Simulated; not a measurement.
Species: Al I. Configuration: [Ne] 3s2 3p1 (the NIST ground configuration). Method: non-relativistic Kohn-Sham, PBE, spin-polarised, spherical densities, point nucleus; open shells are filled with parallel spins first; computed with a radial shooting solver on a logarithmic mesh with Libxc functionals.

Unscreened Slater integrals over Kohn-Sham orbitals (eV). They are taken over the spin-up orbitals.

\begin{tabular}{lr}
integral & value \\ \hline
F0(3p,3p) & 7.2859 \\
F2(3p,3p) & 3.6228 \\
F0(3p,3s) & 8.2262 \\
G1(3p,3s) & 5.1385 \\
F0(3p,2p) & 10.054 \\
F2(3p,2p) & 1.1844 \\
G0(3p,2p) & 0.45966 \\
G2(3p,2p) & 0.43077 \\
F0(3p,2s) & 10.009 \\
G1(3p,2s) & 0.36122 \\
F0(3s,3s) & 9.6365 \\
F0(3s,2p) & 12.893 \\
G1(3s,2p) & 0.76225 \\
F0(3s,2s) & 12.847 \\
G0(3s,2s) & 0.60083 \\
F0(2p,2p) & 41.592 \\
F2(2p,2p) & 18.943 \\
F0(2p,2s) & 40.214 \\
G1(2p,2s) & 24.079 \\
F0(2s,2s) & 39.367 \\
\end{tabular}

Derived for the open shells (J is the average intra-shell exchange parameter used in DFT+U). 3p: J = F2/5 = 0.7246 eV.

Cost: the calculation behind this needed 0.13 s of wall time on one thread (processor not recorded).
